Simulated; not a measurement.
A made-up structure of CH₅B₂F, singlet:

B1  (-0.307, 0.819, -0.372)
C2  (0.574, 0.139, 0.329)
B3  (-0.208, -0.895, 0.095)
F4  (-0.803, -1.185, 1.178)
H5  (-0.470, 0.614, -1.624)
H6  (-0.859, 1.544, 0.316)
H7  (1.560, -0.024, -0.318)
H8  (0.831, 0.449, 1.435)
H9  (-0.317, -1.460, -1.039)
(Å)

It is relaxed with PBE-D4/def2-SVP and then PBE0-D4/def2-TZVP. Atoms count as bonded within 1.22 times the sum of their covalent radii (H–H: 0.88 Å). The end point is not checked to be a true minimum.

**Question.** Does its bonding change? (A judgement: the text doesn't fix the answer.)

**Answer.** By the calculation: Yes. Formed: none; broken: B1–B3.

Where it ends: The first stage lowers the energy by 3.79 eV in 11 steps. It ends as CH₅B₂F ([BH2][CH2][BH][F]):
B1  (-0.304, 1.193, -0.463)
C2  (0.529, 0.137, 0.305)
B3  (-0.172, -1.251, 0.200)
F4  (-0.713, -1.801, 1.277)
H5  (-0.453, 1.091, -1.647)
H6  (-0.830, 2.105, 0.106)
H7  (1.445, -0.009, -0.291)
H8  (0.763, 0.402, 1.337)
H9  (-0.263, -1.866, -0.825)
(Å)

Labels in which every atom is bracketed show which atoms are joined, not bond orders.

For scale, one of the runs: PBE0-D4/def2-TZVP relaxation, 154 basis functions, launched by `dft run in.yaml --threads 2 --pin off --events-out ev --progress --plain --max-ram 4352MiB`. The run took about 25 s on 2 CPU threads of an Arm Neoverse V2 (shared host).
